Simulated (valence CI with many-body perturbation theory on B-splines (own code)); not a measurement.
**E1 transitions of Cf16+**

Computed by configuration interaction combined with many-body perturbation theory (CI+MBPT): four valence electrons over a frozen Dirac-Fock core [Xe] 4f14 5d10, a basis of 8 s, 8 p, 9 d, 9 f, 6 g, 3 h, 2 i functions for each j, with the one-electron correlation potential Σ1 (screened to all orders), the two-electron term Σ2, the three-electron term Σ3, Breit, model QED; selected single and double excitations, second order for the rest, scaled by the run's own slope (own B-spline code, finite nucleus).

No measured spectrum was set against this ion. As an estimate, terms of the open shell hold to a few per cent of their energy, and close levels can change places; configurations with another count of f electrons can be misplaced by thousands of cm⁻¹. Core correlation moves these levels by up to 22000 cm⁻¹, and in measured spectra 5 to 20 % of such shifts remained as error; rates that hang on mixing are uncertain with them.

Lines 151 to 200 of 221 in falling wavelength, among levels below 270460 cm⁻¹, chosen from the strongest by gf and those to the six lowest levels. Wavelengths and rates use the calculated energies, so an error of 2000 cm⁻¹ moves a line at 419.1 Å by 0.84 % and its rate by three times that or more. Electric multipoles are in the length gauge, E1 and E2 with the static RPA response of the core. Weak lines are less certain than strong ones. Lines between different terms over intervals too small for the method are left out, as are lines whose strength nearly cancels. Where a level lies close to another of its J and parity, the split of strength between their lines is uncertain. The highest levels of a list are the least certain.

Levels are named by their leading jj configuration (3d3/2^4 stands for four electrons in 3d with j = 3/2), which in mixed levels can hold well under half, so a name can repeat and another be missing. Letters in brackets count levels of one name in rising energy.

| λ vac (Å) | Upper | Lower | A (s⁻¹) | log gf | Branch % |
| --- | --- | --- | --- | --- | --- |
| 419.1 | (5f5/2^2 6s 6p1/2) J=2 [b] | (5f5/2 6s^2 6p1/2) J=3 | 8.23e+08 | -0.97 | 37.8 |
| 418.1 | (5f5/2^2 5f7/2 6s) J=5 [b] | (5f7/2 6s^2 6p1/2) J=4 | 1.98e+08 | -1.24 | 22.4 |
| 417.6 | (5f5/2^2 5f7/2 6s) J=3 [a] | (5f5/2^2 6s^2) J=2 | 1.92e+08 | -1.45 | 21.9 |
| 416.8 | (5f5/2 5f7/2 6s 6p1/2) J=2 [c] | (5f7/2 6s^2 6p1/2) J=3 | 2.74e+08 | -1.45 | 20.3 |
| 416.5 | (5f5/2 5f7/2 6s 6p1/2) J=4 [d] | (5f7/2 6s^2 6p1/2) J=4 | 3.76e+05 | -4.06 | 0.0 |
| 415.5 | (5f5/2^2 5f7/2 6s) J=3 [b] | (5f7/2 6s^2 6p1/2) J=3 | 8.21e+07 | -1.83 | 14.0 |
| 414.5 | (5f5/2^2 5f7/2 6s) J=1 | (5f5/2^2 6s^2) J=2 | 1.55e+05 | -4.92 | 0.0 |
| 414.2 | (5f5/2^2 5f7/2 6s) J=3 [b] | (5f7/2 6s^2 6p1/2) J=4 | 8.25e+07 | -1.83 | 14.1 |
| 414.0 | (5f5/2 5f7/2 6s 6p1/2) J=4 [e] | (5f7/2 6s^2 6p1/2) J=4 | 1.18e+08 | -1.56 | 9.0 |
| 413.8 | (5f5/2^2 6s 6p1/2) J=3 [b] | (5f5/2^2 6s^2) J=4 | 1.66e+07 | -2.53 | 0.6 |
| 413.8 | (5f5/2 5f7/2 6s 6p1/2) J=2 [c] | (5f5/2^2 6s^2) J=2 | 2.52e+07 | -2.49 | 1.9 |
| 412.5 | (5f5/2^2 5f7/2 6s) J=3 [b] | (5f5/2^2 6s^2) J=2 | 4.25e+07 | -2.12 | 7.2 |
| 412.0 | (5f5/2 5f7/2 6s 6p1/2) J=2 [a] | (5f5/2 6s^2 6p1/2) J=2 | 1.17e+05 | -4.83 | 0.0 |
| 411.9 | (5f5/2^2 5f7/2 6s) J=5 [a] | (5f5/2^2 6s^2) J=4 | 3.31e+06 | -3.03 | 0.4 |
| 411.4 | (5f5/2^2 5f7/2 6s) J=4 [b] | (5f5/2 5f7/2 6s^2) J=5 | 2.12e+08 | -1.32 | 24.6 |
| 411.2 | (5f5/2 5f7/2 6s 6p1/2) J=4 [b] | (5f5/2^2 6s^2) J=4 | 3.67e+07 | -2.08 | 1.7 |
| 410.3 | (5f5/2^2 5f7/2 6s) J=5 [c] | (5f7/2 6s^2 6p1/2) J=4 | 4.75e+08 | -0.88 | 46.7 |
| 409.9 | (5f5/2^2 6s 6p1/2) J=3 [b] | (5f5/2 6s^2 6p1/2) J=2 | 3.15e+06 | -3.26 | 0.1 |
| 408.6 | (5f5/2^2 6s 6p1/2) J=1 [b] | (5f5/2^2 6s^2) J=2 | 3.31e+07 | -2.60 | 1.7 |
| 407.2 | (5f5/2 5f7/2 6s 6p1/2) J=3 [d] | (5f7/2 6s^2 6p1/2) J=3 | 1.17e+08 | -1.69 | 6.9 |
| 406.5 | (5f5/2^2 5f7/2 6s) J=4 [b] | (5f7/2 6s^2 6p1/2) J=3 | 7.66e+07 | -1.77 | 8.9 |
| 406.3 | (5f5/2^3 6s) J=1 | (6s^2 6p1/2^2) J=0 | 3.96e+05 | -4.53 | 0.0 |
| 406.0 | (5f5/2 5f7/2 6s 6p1/2) J=3 [d] | (5f7/2 6s^2 6p1/2) J=4 | 2.47e+08 | -1.37 | 14.5 |
| 405.3 | (5f5/2^2 5f7/2 6s) J=4 [b] | (5f7/2 6s^2 6p1/2) J=4 | 2.92e+08 | -1.19 | 33.9 |
| 404.4 | (5f5/2 5f7/2 6s 6p1/2) J=3 [d] | (5f5/2^2 6s^2) J=2 | 1.40e+07 | -2.62 | 0.8 |
| 404.1 | (5f5/2 5f7/2 6s 6p1/2) J=2 [a] | (5f5/2 6s^2 6p1/2) J=3 | 7.80e+07 | -2.02 | 9.4 |
| 403.2 | (5f5/2 5f7/2 6s 6p1/2) J=5 [b] | (5f5/2^2 6s^2) J=4 | 2.31e+08 | -1.21 | 9.4 |
| 402.5 | (5f5/2 5f7/2 6s 6p1/2) J=4 [c] | (5f5/2^2 6s^2) J=4 | 1.53e+07 | -2.48 | 0.9 |
| 402.0 | (5f5/2^2 6s 6p1/2) J=3 [b] | (5f5/2 6s^2 6p1/2) J=3 | 4.41e+08 | -1.13 | 17.0 |
| 401.9 | (5f5/2^3 6s) J=1 | (5f5/2 6s^2 6p1/2) J=2 | 3.92e+08 | -1.55 | 41.2 |
| 400.4 | (5f5/2 5f7/2 6s 6p1/2) J=1 | (6s^2 6p1/2^2) J=0 | 3.72e+07 | -2.57 | 8.9 |
| 400.2 | (5f5/2 5f7/2 6s 6p1/2) J=3 [b] | (5f5/2^2 6s^2) J=4 | 6.15e+07 | -1.99 | 2.4 |
| 399.6 | (5f5/2 5f7/2 6s 6p1/2) J=4 [b] | (5f5/2 6s^2 6p1/2) J=3 | 2.03e+06 | -3.36 | 0.1 |
| 398.6 | (5f5/2^2 5f7/2 6s) J=2 | (5f5/2 6s^2 6p1/2) J=2 | 1.47e+08 | -1.76 | 27.6 |
| 398.2 | (5f5/2 5f7/2 6s 6p1/2) J=3 [c] | (5f5/2^2 6s^2) J=4 | 1.01e+08 | -1.78 | 5.1 |
| 396.7 | (5f5/2^2 5f7/2 6s) J=4 [a] | (5f5/2^2 6s^2) J=4 | 7.31e+07 | -1.81 | 4.7 |
| 396.5 | (5f5/2 5f7/2 6s 6p1/2) J=3 [b] | (5f5/2 6s^2 6p1/2) J=2 | 1.97e+08 | -1.49 | 7.6 |
| 396.1 | (5f5/2 5f7/2 6s 6p1/2) J=1 | (5f5/2 6s^2 6p1/2) J=2 | 1.38e+07 | -3.01 | 3.3 |
| 394.9 | (5f5/2 5f7/2 6s 6p1/2) J=2 [b] | (5f5/2 6s^2 6p1/2) J=2 | 4.27e+06 | -3.30 | 0.6 |
| 394.6 | (5f5/2 5f7/2 6s 6p1/2) J=3 [c] | (5f5/2 6s^2 6p1/2) J=2 | 6.33e+07 | -1.99 | 3.2 |
| 393.8 | (5f5/2^2 5f7/2 6s) J=3 [a] | (5f5/2^2 6s^2) J=4 | 9.70e+06 | -2.80 | 1.1 |
| 392.7 | (5f5/2^2 5f7/2 6s) J=5 [b] | (5f5/2^2 6s^2) J=4 | 1.27e+08 | -1.49 | 14.4 |
| 391.7 | (5f5/2^3 6s) J=2 | (5f5/2 6s^2 6p1/2) J=2 | 7.36e+07 | -2.07 | 11.8 |
| 391.7 | (5f5/2^2 5f7/2 6s) J=1 | (6s^2 6p1/2^2) J=0 | 5.75e+07 | -2.40 | 4.6 |
| 391.4 | (5f5/2 5f7/2 6s 6p1/2) J=4 [c] | (5f5/2 6s^2 6p1/2) J=3 | 1.85e+07 | -2.42 | 1.1 |
| 391.3 | (5f5/2 5f7/2 6s 6p1/2) J=4 [d] | (5f5/2^2 6s^2) J=4 | 1.05e+08 | -1.67 | 5.5 |
| 391.2 | (5f5/2^2 5f7/2 6s) J=2 | (5f5/2 6s^2 6p1/2) J=3 | 9.89e+07 | -1.95 | 18.5 |
| 390.3 | (5f5/2^2 5f7/2 6s) J=3 [a] | (5f5/2 6s^2 6p1/2) J=2 | 3.38e+07 | -2.27 | 3.8 |
| 389.3 | (5f5/2^2 5f7/2 6s) J=3 [b] | (5f5/2^2 6s^2) J=4 | 2.63e+05 | -4.38 | 0.0 |
| 389.2 | (5f5/2 5f7/2 6s 6p1/2) J=3 [b] | (5f5/2 6s^2 6p1/2) J=3 | 8.84e+07 | -1.85 | 3.4 |

Timing: the run behind this needed 7.5 min of wall time on one thread of Intel Xeon at 2.3 GHz. The host was shared, so the time is rough.
